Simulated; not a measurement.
**Nudged elastic band run: C₂H₈ClGa**

input.yaml

```yaml
crystal:
  periodic: [false, false, false]
  atoms:
    - { symbol: Ga, position_ang: [0.009231, -0.058855, -0.058779] }
    - { symbol: H, position_ang: [0.008257, -0.296349, 1.529128] }
    - { symbol: C, position_ang: [1.753314, -0.077298, -0.966963] }
    - { symbol: H, position_ang: [2.113604, -1.116204, -1.053768] }
    - { symbol: H, position_ang: [1.69196, 0.345029, -1.980991] }
    - { symbol: H, position_ang: [2.506396, 0.483931, -0.393891] }
    - { symbol: C, position_ang: [-1.742787, -0.018326, -0.951619] }
    - { symbol: H, position_ang: [-2.219023, -1.010687, -0.885818] }
    - { symbol: H, position_ang: [-2.414471, 0.698302, -0.454721] }
    - { symbol: H, position_ang: [-1.661637, 0.25378, -2.014338] }
    - { symbol: Cl, position_ang: [0.069703, 2.62915, 1.065531] }
    - { symbol: H, position_ang: [0.045954, 1.560125, 1.813728] }
basis:
  gaussian: { orbitals: def2-SVP }
hamiltonian:
  xc: pbe0
  dispersion: d4
neb:
  order_check: false
  images: 5
  f_tol: 0.05
  max_iterations: 60
  final_atoms:
    - { symbol: Ga, position_ang: [0.02329791, 0.78234795, -0.59335207] }
    - { symbol: H, position_ang: [0.00513614, -0.28703686, 1.84790556] }
    - { symbol: C, position_ang: [1.79019413, 0.00948424, -0.91567679] }
    - { symbol: H, position_ang: [1.76196734, -1.08978052, -0.94344673] }
    - { symbol: H, position_ang: [2.17154355, 0.36769087, -1.88547789] }
    - { symbol: H, position_ang: [2.49695829, 0.33713918, -0.13965038] }
    - { symbol: C, position_ang: [-1.77735197, 0.08277513, -0.89522687] }
    - { symbol: H, position_ang: [-1.80568502, -1.01553486, -0.83808354] }
    - { symbol: H, position_ang: [-2.48083275, 0.50547046, -0.16376162] }
    - { symbol: H, position_ang: [-2.11953667, 0.38040367, -1.89962294] }
    - { symbol: Cl, position_ang: [0.07244256, 2.85367061, 0.10108453] }
    - { symbol: H, position_ang: [0.02236748, 0.46596814, 1.97280775] }
  initial_path:
    images:
      - { positions_ang: [[0.009231, -0.058855, -0.058779], [0.008257, -0.296349, 1.529128], [1.753314, -0.077298, -0.966963], [2.113604, -1.116204, -1.053768], [1.69196, 0.345029, -1.980991], [2.506396, 0.483931, -0.393891], [-1.742787, -0.018326, -0.951619], [-2.219023, -1.010687, -0.885818], [-2.414471, 0.698302, -0.454721], [-1.661637, 0.25378, -2.014338], [0.069703, 2.62915, 1.065531], [0.045954, 1.560125, 1.813728]] }
      - { positions_ang: [[0.00641839, -0.03787915, -0.03813062], [0.00741297, -0.18906555, 1.66043207], [1.73985746, -0.05415415, -0.97502989], [2.08960039, -1.09615992, -1.08601848], [1.65270112, 0.39310736, -1.9786007], [2.49900589, 0.50142255, -0.39838768], [-1.73400596, -0.0142463, -0.96187074], [-2.23815181, -0.98501804, -0.83766778], [-2.38275603, 0.75796139, -0.53156909], [-1.61359807, 0.17999886, -2.0341209], [0.08574547, 2.55960064, 0.96930296], [0.04827117, 1.37703031, 1.85915986]] }
      - { positions_ang: [[0.00360579, -0.0169033, -0.01748225], [0.00656894, -0.08178209, 1.79173614], [1.72640093, -0.0310103, -0.98309679], [2.06559678, -1.07611583, -1.11826897], [1.61344224, 0.44118571, -1.9762104], [2.49161578, 0.5189141, -0.40288436], [-1.72522492, -0.01016661, -0.97212247], [-2.25728062, -0.95934909, -0.78951757], [-2.35104105, 0.81762078, -0.60841718], [-1.56555915, 0.10621773, -2.05390379], [0.10178793, 2.49005129, 0.87307491], [0.05058835, 1.19393562, 1.90459172]] }
      - { positions_ang: [[0.00079318, 0.00407255, 0.00316613], [0.00572491, 0.02550136, 1.92304021], [1.71294439, -0.00786645, -0.99116368], [2.04159317, -1.05607175, -1.15051945], [1.57418336, 0.48926407, -1.97382009], [2.48422568, 0.53640565, -0.40738104], [-1.71644388, -0.00608691, -0.98237421], [-2.27640943, -0.93368013, -0.74136735], [-2.31932608, 0.87728017, -0.68526527], [-1.51752022, 0.03243659, -2.07368669], [0.1178304, 2.42050193, 0.77684687], [0.05290552, 1.01084092, 1.95002358]] }
      - { positions_ang: [[0.00829476, 0.26349768, -0.19567327], [0.00552865, -0.07867805, 1.89799533], [1.73869431, -0.00208289, -0.96600138], [1.94838456, -1.06730801, -1.08149521], [1.77330342, 0.44873967, -1.94437269], [2.48846988, 0.46998349, -0.31813749], [-1.73674658, 0.02353377, -0.9533251], [-2.1195013, -0.96096504, -0.77360608], [-2.37316163, 0.7533436, -0.51143072], [-1.71819237, 0.14842562, -2.01566544], [0.10270112, 2.56489149, 0.55159276], [0.04272618, 0.82921666, 1.9576183]] }
      - { positions_ang: [[0.01579633, 0.52292282, -0.39451267], [0.0053324, -0.18285746, 1.87295044], [1.76444422, 0.00370067, -0.94083909], [1.85517595, -1.07854427, -1.01247097], [1.97242349, 0.40821527, -1.91492529], [2.49271409, 0.40356133, -0.22889394], [-1.75704927, 0.05315445, -0.92427598], [-1.96259316, -0.98824995, -0.80584481], [-2.42699719, 0.62940703, -0.33759617], [-1.91886452, 0.26441464, -1.95764419], [0.08757184, 2.70928105, 0.32633865], [0.03254683, 0.6475924, 1.96521302]] }
      - { positions_ang: [[0.02329791, 0.78234795, -0.59335207], [0.00513614, -0.28703686, 1.84790556], [1.79019413, 0.00948424, -0.91567679], [1.76196734, -1.08978052, -0.94344673], [2.17154355, 0.36769087, -1.88547789], [2.49695829, 0.33713918, -0.13965038], [-1.77735197, 0.08277513, -0.89522687], [-1.80568502, -1.01553486, -0.83808354], [-2.48083275, 0.50547046, -0.16376162], [-2.11953667, 0.38040367, -1.89962294], [0.07244256, 2.85367061, 0.10108453], [0.02236748, 0.46596814, 1.97280775]] }
```

Command:

```bash
$ dft run input.yaml --threads 4 --pin off --max-ram 5120MiB --backend cpu --events-out ev --progress --plain --runs-dir out
```

Output, in part (warnings, iteration lines, the closing report on the highest movable image, with atoms numbered from 0):

```
NEB end point (image 0): max|allowed force component| = 8.155e-3 eV/Å (the criterion of neb.relax_end_points is 1.000e-2)
NEB end point (image 6): max|allowed force component| = 1.780e-3 eV/Å (the criterion of neb.relax_end_points is 1.000e-2)
NEB iter   1: max|band force component| = 2.333e0 eV/Å  barrier→ = 0.6478 eV  barrier← = 1.7512 eV  Δτ_max = 0.2000 Å  (184 SCF iters)
NEB iter   2: max|band force component| = 1.602e0 eV/Å  barrier→ = 0.1831 eV  barrier← = 1.2865 eV  Δτ_max = 0.1984 Å  (144 SCF iters)
NEB iter   3: max|band force component| = 1.084e0 eV/Å  barrier→ = 0.1041 eV  barrier← = 1.2075 eV  Δτ_max = 0.1940 Å  (138 SCF iters)
NEB iter   4: max|band force component| = 6.962e-1 eV/Å  barrier→ = 0.0317 eV  barrier← = 1.1351 eV  Δτ_max = 0.1203 Å  (130 SCF iters)
NEB iter   5: max|band force component| = 4.039e-1 eV/Å  barrier→ = 0.0160 eV  barrier← = 1.1194 eV  CI = image 1  Δτ_max = 0.2000 Å  (133 SCF iters)
NEB iter   6: max|band force component| = 4.508e-1 eV/Å  barrier→ = 0.0894 eV  barrier← = 1.1928 eV  CI = image 1  Δτ_max = 0.0948 Å  (128 SCF iters)
NEB iter   7: max|band force component| = 5.211e-1 eV/Å  barrier→ = 0.0845 eV  barrier← = 1.1879 eV  CI = image 1  Δτ_max = 0.0639 Å  (127 SCF iters)
NEB iter   8: max|band force component| = 9.910e-2 eV/Å  barrier→ = 0.0729 eV  barrier← = 1.1763 eV  CI = image 1  Δτ_max = 0.0455 Å  (131 SCF iters)
NEB iter   9: max|band force component| = 6.534e-2 eV/Å  barrier→ = 0.0742 eV  barrier← = 1.1776 eV  CI = image 1  Δτ_max = 0.0174 Å  (125 SCF iters)
NEB iter  10: max|band force component| = 4.776e-2 eV/Å  barrier→ = 0.0739 eV  barrier← = 1.1773 eV  CI = image 1  Δτ_max = 0.0000 Å  (254 SCF iters)
Total energy: -67079.44485978 eV, -2465.1241305163 hartree
Atom 0 at     0.014475     0.148434    -0.159312 Å, force    -0.001035    -0.020835     0.018918 eV/Å
Atom 1 at     0.008305    -0.025702     1.521473 Å, force     0.000373     0.035960    -0.003820 eV/Å
Atom 2 at     1.805122    -0.041689    -0.922288 Å, force    -0.003565     0.011249    -0.016479 eV/Å
Atom 3 at     2.016827    -1.099951    -1.142259 Å, force     0.001848    -0.005388     0.003788 eV/Å
Atom 4 at     1.881033     0.522758    -1.864177 Å, force     0.004317    -0.005465     0.002460 eV/Å
Atom 5 at     2.570851     0.329232    -0.227066 Å, force     0.003140     0.000342     0.004686 eV/Å
Atom 6 at    -1.786991    -0.011655    -0.906217 Å, force    -0.004807     0.022366    -0.007949 eV/Å
Atom 7 at    -2.180377    -1.026483    -0.739234 Å, force     0.005405    -0.009050    -0.000778 eV/Å
Atom 8 at    -2.462914     0.701628    -0.412782 Å, force    -0.003905    -0.005710     0.002495 eV/Å
Atom 9 at    -1.791796     0.188434    -1.987993 Å, force    -0.001635    -0.000720     0.004158 eV/Å
Atom 10 at     0.056003     2.523458     0.951484 Å, force     0.000488    -0.048974     0.038068 eV/Å
Atom 11 at     0.029963     1.184135     1.535869 Å, force    -0.000623     0.026224    -0.045546 eV/Å
Dipole moment:    -0.006284    -0.328590    -0.163157 e Å
```

It converged. A vibrational analysis at the climbing image gives one clearly imaginary mode, 493i cm⁻¹: a first-order saddle point. The orbitals stay closed-shell, which can raise the energy where a bond breaks towards radicals; this wasn't checked here.

Final band (atoms are numbered from 1 in the order of the input):

```
image  path coordinate (Å)  energy (eV)  Ga1–H2 (Å)  Cl11–H12 (Å)  Ga1–Cl11 (Å)
    0                 0.00        0.000        1.61          1.31          2.91
    1                 0.76        0.074        1.69          1.46          2.62
    2                 1.19       -0.317        1.88          1.84          2.41
    3                 1.61       -0.846        2.14          2.21          2.25
    4                 2.03       -1.052        2.41          2.58          2.20
    5                 2.45       -1.101        2.63          2.95          2.19
    6                 2.87       -1.103        2.67          3.03          2.19
```

The run took 100 s on 4 threads of Arm Neoverse V1, on a shared host, peak memory 0.31 GiB.
